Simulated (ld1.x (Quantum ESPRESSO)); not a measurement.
# Pseudopotential generation for Md (Z = 101): PAW, revPBE, scalar-relativistic.

ld1.x (Quantum ESPRESSO) 7.5 was run on this input:

```
&input
   title='Md', zed=101., rel=1, dft='REVPBE', iswitch=3,
   config='[Rn] 5f12 6d1 7s2 7p0',
   nld=3, rlderiv=3.50, eminld=-7.0, emaxld=5.0, deld=0.02
 /
 &inputp
   pseudotype=3, lpaw=.true., tm=.true., lloc=-1, rcloc=1.60,
   nlcc=.false.,
   which_augfun='BESSEL', rmatch_augfun=1.25,
   file_pseudopw='Md.UPF', file_wfcaegen='ae.wfc', file_wfcncgen='nc.wfc', file_beta='beta', file_chi='chi', file_wfcusgen='us.wfc'
 /
6
6S  1  0   2.00   0.00  1.60  1.85  0.0
7S  2  0   2.00   0.00  1.60  1.85  0.0
6P  2  1   6.00   0.00  2.05  2.30  0.0
7P  3  1   0.00   0.00  2.05  2.30  0.0
6D  3  2   1.00   0.00  2.35  3.20  0.0
6D  3  2   0.00   0.65  2.35  3.20  0.0
 &test
   configts(1)='6s2 6p6 6d1 7s2 7p0'
 /
```

Command:

```bash
ld1.x < Md.in > Md.out
```

The program printed (shortened: banner, matrices, multipoles, cross overlaps and the repeated all-electron block are left out):

```
[... start of the log left out ...]
     s(5F/5F) =  1.000000  <r> =   1.0463  <r2> =    1.3422  r(max) =   0.7964
     s(6D/6D) =  1.000000  <r> =   3.2948  <r2> =   13.8002  r(max) =   2.1380
     s(7S/7S) =  1.000000  <r> =   3.5770  <r2> =   14.5700  r(max) =   2.9963
     s(7P/7P) =  1.000000  <r> =   6.0237  <r2> =   42.5398  r(max) =   4.6408

     ------------------------ End of All-electron run ------------------------

     --------------------- Generating PAW atomic setup --------------------

      Generating local potential from pseudized AE potential:
      Matching radius rcloc =   1.6000

      Local pseudo, rcloc= 1.584 Estimated cut-off energy=    10.08 Ry

      Computing core charge for PAW:

       r > 1.13 : true rho core
       r < 1.13 : rho core = a sin(br)/r    a=  24.01  b=   2.31

      Integrated core pseudo-charge :  17.32
      Wfc-us  6S rcutus= 1.840  Estimated cut-off energy=    16.23 Ry
      Wfc-us  7S rcutus= 1.840  Estimated cut-off energy=    31.92 Ry
      Wfc-us  6P rcutus= 2.305  Estimated cut-off energy=    15.98 Ry
      Wfc-us  7P rcutus= 2.305  Estimated cut-off energy=    28.79 Ry
      Wfc-us  6D rcutus= 3.190  Estimated cut-off energy=    11.19 Ry
      Wfc-us  6D rcutus= 3.190  Estimated cut-off energy=    17.79 Ry

     Required augmentation: BESSEL   radius:    1.250000
     Suggested rho cutoff for augmentation:  62.07 Ry

 %%%%%%%%%%%%%%%%%%%%%%%%%%%%%%%%%%%%%%%%%%%%%%%%%%%%%%%%%%%%%%%%%%%%%%%%%%%%%%
     Error in routine new_paw_hamiltonian (1):
     negative rho
 %%%%%%%%%%%%%%%%%%%%%%%%%%%%%%%%%%%%%%%%%%%%%%%%%%%%%%%%%%%%%%%%%%%%%%%%%%%%%%

     stopping ...
```

The run stopped because the spherical valence density built from the smooth waves and the augmentation charge turned negative at some radius.

The run took about 1 s on one core of a shared server CPU.
